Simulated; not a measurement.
Reactions of C8H18, SMILES `CC(C)CCC(C)C`.

Computed with an electronic-structure code on PBE0-D4/def2-TZVP structures; ΔE is electronic, products minus reactants. CCSD(T)/CBS is the MP2 limit (def2-TZVPP, def2-QZVPP) plus CCSD(T) − MP2 in def2-TZVPP, frozen cores. This one scheme is used for every species. Functionals use def2-TZVPP. Triplets are unrestricted, without spin–orbit coupling. For Mg outer-core shells are correlated without core-valence functions, which leaves a few kJ/mol of doubt a bond. Each species was taken in one conformer, which may not be the lowest.

| reaction | PBE-D4 (eV) | r2SCAN-D4 (eV) | B2PLYP (eV) | CCSD(T)/CBS(def2) (eV) |
| --- | --- | --- | --- | --- |
| `CC(C)CCC(C)C` + H₂ → `CCC(C)C` + propane | -0.59 | -0.59 | -0.70 | -0.55 |
| `CC(C)CCC(C)C` → `CC(C)C(C)C(C)C` | 0.15 | 0.15 | 0.20 | 0.13 |
| `CC(C)CCC(C)C` + HCl → `CC(C)CCCl` + propane | 0.13 | 0.15 | 0.11 | 0.22 |
| `CC(C)CCC(C)C` → `CCCCCCCC` | 0.10 | 0.12 | 0.08 | 0.13 |
| `CC(C)CCC(C)C` + `[OH][Mg][SH]` → `C[S][Mg][OH]` + `CCCCC(C)C` | 0.32 | 0.37 | 0.33 | 0.40 |
| `CC(C)CCC(C)C` + methacrylic acid → methyl methacrylate + `CCCCC(C)C` | 0.45 | 0.44 | 0.41 | 0.49 |
| `CC(C)CCC(C)C` → `CC(C)CC(C)(C)C` | 0.06 | 0.05 | 0.10 | 0.03 |
| `CC(C)CCC(C)C` → `CCCC(CC)CC` | 0.11 | 0.12 | 0.12 | 0.12 |
| `CC(C)CCC(C)C` → `CC(C)CC(C)C` + `[CH2]` (triplet) | 4.56 | 4.26 | 4.40 | 4.52 |
| `CC(C)CCC(C)C` + `CC(C)CCS` → `CC(C)CCSCCC(C)C` + propane | 0.03 | 0.06 | 0.08 | 0.08 |

Largest T1 diagnostic: 0.014, for `C=C(C)C(=O)O`.

Wall times of runs on species here (2 to 33 atoms): CCSD(T)/def2-QZVPP single point (3 runs), 0.15 to 5.5 s each on 2 threads; CCSD(T)/def2-TZVPP single point (19 runs), 0.1 s to 1.7 min each on 2 to 11 threads, plus one NVIDIA H100 GPU for 12 of the runs. They ran on AMD EPYC 7R13 or Intel Xeon 6975P-C (where recorded). Some hosts and some GPUs were shared with other jobs. The program was a development build.
